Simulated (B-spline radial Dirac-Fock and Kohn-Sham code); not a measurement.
## Kohn-Sham estimates against Dirac-Fock for the levels of Hs⁵⁺

System: Hs⁵⁺, configuration 1s2 2s2 2p6 3s2 3p6 3d10 4s2 4p6 4d10 4f14 5s2 5p6 5d10 5f14 6s2 6p6 6d3 (predicted ground configuration).

The density-functional columns are spherical, spin-unpolarised Dirac-Kohn-Sham results without Breit or QED terms: −ε is minus the orbital energy of the initial state and ΔSCF the difference of two total energies. The reference in the last column comes from Dirac-Fock (average of configuration) total-energy differences with a finite nucleus, the Breit interaction including its frequency dependence, and self-energy and vacuum-polarisation corrections. All numbers are from a radial finite-basis atomic code, in eV; a selection of levels is shown. The Kohn-Sham columns are given as differences from the reference. For the 1s level of heavy atoms much of the gap between ΔSCF and the reference is the Breit and QED part, -1318.5 eV here; for other levels the error of the functional can be larger.

| level | PBE −ε − DF | PBE ΔSCF − DF | LDA −ε − DF | LDA ΔSCF − DF | Dirac-Fock |
| --- | --- | --- | --- | --- | --- |
| 1s | +433.0 | +1472.5 | +310.6 | +1345.1 | 173097.9 |
| 2s | -151.9 | +53.1 | -174.5 | +30.9 | 34831.9 |
| 2p1/2 | -43.0 | +235.7 | -55.7 | +223.1 | 33774.2 |
| 2p3/2 | -157.5 | +29.5 | -160.6 | +26.7 | 25056.7 |
| 3s | -132.0 | -69.9 | -138.1 | -75.8 | 9362.7 |
| 3p1/2 | -99.3 | -30.5 | -102.3 | -33.4 | 8871.3 |
| 3p3/2 | -111.9 | -58.0 | -112.5 | -58.4 | 6766.7 |
| 3d3/2 | -85.7 | -19.8 | -85.5 | -19.5 | 6020.7 |
| 3d5/2 | -91.4 | -29.7 | -91.0 | -29.3 | 5648.1 |
| 4s | -83.4 | -56.1 | -85.9 | -58.5 | 2699.5 |
| 4p1/2 | -70.4 | -42.6 | -71.5 | -43.7 | 2465.1 |
| 4p3/2 | -69.6 | -45.9 | -70.3 | -46.5 | 1870.2 |
| 4d3/2 | -53.6 | -29.2 | -53.6 | -29.1 | 1508.1 |
| 4d5/2 | -53.3 | -29.8 | -53.2 | -29.7 | 1408.2 |
| 4f5/2 | -31.4 | -5.9 | -30.9 | -5.3 | 931.1 |
| 4f7/2 | -32.1 | -7.0 | -31.5 | -6.5 | 903.0 |
| 5s | -38.3 | -23.7 | -38.0 | -23.3 | 729.0 |
| 5p1/2 | -32.0 | -17.5 | -31.3 | -16.8 | 626.0 |
| 5p3/2 | -34.4 | -21.4 | -34.7 | -21.6 | 463.9 |
| 5d3/2 | -24.2 | -11.6 | -24.1 | -11.6 | 312.6 |
| 5d5/2 | -24.1 | -11.9 | -24.1 | -11.9 | 288.8 |
| 5f5/2 | -9.2 | +1.7 | -9.0 | +2.0 | 111.2 |
| 5f7/2 | -9.3 | +1.4 | -9.1 | +1.7 | 106.8 |
| 6s | -14.3 | -4.9 | -13.8 | -4.4 | 174.9 |
| 6p1/2 | -9.7 | -0.8 | -9.2 | -0.2 | 137.6 |
| 6p3/2 | -8.2 | -0.3 | -7.8 | +0.1 | 104.4 |
| 6d | -5.2 | +1.3 | -4.7 | +1.7 | 61.71 |

Values without a named source are computed, but for edge energies of neutral atoms, which are taken from tables.

Time and hardware: one of the runs behind this needed 18 s of wall time on one thread of Arm Neoverse V1. The host was shared, so the time is rough.
